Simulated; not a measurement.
Al$_{2}$Br$_{4}$Cl$_{2}$, singlet, at a GFN2-xTB geometry (such geometries of metal compounds can be far from the true shape). Base run: PBE0/3-21G.

Input for the program:
Input:
```yaml
crystal:
  periodic: [false, false, false]
  atoms:
    - {symbol: Al, position_ang: [1.57595536, 0.00517341, 0.00804786]}
    - {symbol: Al, position_ang: [-1.57595536, -0.00517341, -0.00804786]}
    - {symbol: Cl, position_ang: [-0.00501825, 1.56010127, -0.02019171]}
    - {symbol: Br, position_ang: [2.60933037, -0.00076430, 2.00133907]}
    - {symbol: Br, position_ang: [2.62957257, 0.01796212, -1.97458581]}
    - {symbol: Cl, position_ang: [0.00501825, -1.56010127, 0.02019171]}
    - {symbol: Br, position_ang: [-2.62979808, 0.05214538, 1.97367844]}
    - {symbol: Br, position_ang: [-2.60910486, -0.06934319, -2.00043169]}
basis:
  gaussian:
    orbitals: 3-21G.json
hamiltonian:
  xc: pbe0
```
The basis file holds 3-21G in the JSON format of the Basis Set Exchange.

Variants of this job, named by their change:

```
change           basis functions        E (Eh)  core-seconds (rough)
---------------  ---------------  ------------  --------------------
base                         144  -11643.94229                    10
basis = STO-3G               108  -11572.58196                     9
basis = pcseg-1                ?             ?                    20
```

**Question.** Complete the blanks.

**Answer.** 
- basis = pcseg-1, basis functions: 180
- basis = pcseg-1, E (Eh): -11699.36100

Totals compare only among sets that treat the same electrons; sets with core potentials leave the core out.
